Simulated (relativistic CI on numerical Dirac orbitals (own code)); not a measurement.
# Rn49+: sensitivity of the levels to the model

Base calculation: Dirac-Coulomb-Breit CI, separate exchange-only KLI orbitals for each configuration, model QED (radiative potential, 1s self-energy scaled to tabulated hydrogen-like ionisation energies), unscaled Slater integrals.

CI space (outside the closed core [Ar] 3d10): 4s2 4p6 4d, 4s2 4p6 4f, 4s2 4p5 4d2, 4s2 4p5 4d 4f, 4s 4p6 4d2, 4s 4p6 4d 4f, 4s2 4p6 5s, 4s2 4p6 5p, 4s2 4p6 5d, 4p6 4d2 4f, 4s2 4p5 4d 5s, 4s2 4p6 5f, 4s2 4p5 4d 5p, 4s 4p6 4f 5s, 4s2 4p6 5g, 4s2 4p5 4d 5d, 4s 4p6 4d 5s, 4p6 4d3, 4p5 4d4, 4p5 4d3 4f, 4p6 4d 4f2, 4p6 4f3, 4p5 4d2 4f2, 4p5 4d 4f3, 4p6 4f2 5s, 4s 4p6 4f2, 4s 4p5 4f3, 4s 4p6 4f 5p, 4s 4p5 4f2 5p, 4p6 4f2 5p. Double excitations out of closed p, d and f shells are left out; levels of such configurations are missing from the list, as are those of other unlisted configurations, and high levels can miss mixing partners. These lack a partner that the ground configuration has and come out too high: 4s2 4p5 4d 5s, 4s2 4p5 4d 5p, 4s2 4p5 4d 5d, 4s2 4p6 5d, 4s2 4p6 5f.

The lowest level and the first level of each name with at least 55 % of one term (blank where a level has no safe partner in the second run):

```csv
Level,Base (eV),Shift (eV)
4s2 4p6 4d 2D_3/2,0.000,0.000
4s2 4p6 4d 2D_5/2,42.800,-0.102
4s2 4p5 4d2 4D°_1/2,198.465,+0.452
4s2 4p5 4d2 4G°_9/2,239.944,+0.361
4s2 4p5 4d2 2H°_11/2,245.569,+0.360
4s2 4p5 4d2 2G°_9/2,255.776,+0.359
4s2 4p5 4d2 2P°_1/2,279.104,+0.364
4s2 4p5 4d2 4G°_11/2,282.640,+0.264
4s2 4p6 4f 2F°_5/2,302.879,+0.127
4s2 4p5 4d 4f 4G_5/2,470.280,+0.452
4s2 4p5 4d 4f 4D_1/2,482.781,+0.461
```

At this charge energies of transitions that change n are usually good to better than 1 %, and those within a shell (Δn = 0) to a few per cent.

Task: One thing was changed in a second run, which moved the levels as shown. Which?
A. valence Slater integrals scaled by 0.9
B. configuration mixing switched off
C. Breit term removed
D. QED terms removed
E. one mean potential for all configurations

Result: D. QED terms removed. QED shifts follow the density of s (and p1/2) electrons at the nucleus, so configurations move by their count of such electrons; where none moves, the smaller shifts of p3/2 electrons and of j = l + 1/2 against j = l − 1/2 set the pattern.

LS names give the leading component of a level, which can be under half, so a name can repeat, a term be missing and a line seem to break the LS rules.

Run times: of two timed runs behind this, the shorter needed 10 s of wall time and the longer 12 s, on one thread of Intel Xeon 6975P-C (Granite Rapids). The hosts were shared, so the times are rough.
